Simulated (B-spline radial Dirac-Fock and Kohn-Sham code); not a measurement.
## The Ga-like isoelectronic sequence (31 electrons), Z = 83 to 96

Method: multi-electron Dirac-Fock with separately optimised hole states, Breit and Lamb-shift corrections added in first order. Computed with a radial atomic solver. Binding energies in eV, tabulated ground configurations ([Ar] 3d10 4s2 4p1 throughout). Electron correlation is not included.

```
  ion       2s       3s      4s  outermost level  NIST ionisation energy
Bi⁵²⁺  19288.0   6747.1  3265.5      3029.7 (4p)                3151 ± 4
Po⁵³⁺  19917.2   6984.3  3385.2      3138.8 (4p)                3268 ± 5
At⁵⁴⁺  20560.8   7226.7  3507.5      3249.9 (4p)                3388 ± 5
Rn⁵⁵⁺  21218.4   7474.4  3632.4      3363.2 (4p)                3510 ± 5
Fr⁵⁶⁺  21891.5   7727.6  3760.0      3478.5 (4p)                3635 ± 5
Ra⁵⁷⁺  22579.8   7986.2  3890.2      3596.1 (4p)                3762 ± 6
Ac⁵⁸⁺  23284.2   8250.7  4023.2      3715.8 (4p)                3893 ± 6
Th⁵⁹⁺  24003.8   8520.7  4158.9      3837.7 (4p)                4025 ± 7
Pa⁶⁰⁺  24741.1   8796.8  4297.5      3961.7 (4p)               4161 ± 10
 U⁶¹⁺        ?        ?       ?                ?                       ?
Np⁶²⁺  26265.7   9366.9  4583.3      4216.6 (4p)               4441 ± 15
Pu⁶³⁺  27053.2   9661.0  4730.5      4347.4 (4p)               4585 ± 19
Am⁶⁴⁺  27860.4   9961.8  4880.8      4480.5 (4p)               4733 ± 24
Cm⁶⁵⁺  28687.7  10269.4  5034.3      4615.9 (4p)               4880 ± 30
```

Question: Fill in the row of U⁶¹⁺.

Answer: 2s 25493.6, 3s 9078.5, 4s 4438.9, outermost 4088.0 (4p), NIST 4299 ± 12 eV.

NIST's values are for the lowest levels; a dash marks a value that is missing or belongs to another shell. Their kind here: theoretical. Where a p, d or f shell is open in either ion the computed value averages over both j values and all terms, while the table refers to the lowest levels; that difference holds spin-orbit splitting (largest in heavy or highly charged ions), term energies where several electrons share open shells, and correlation, and it can reach 10 % or more.
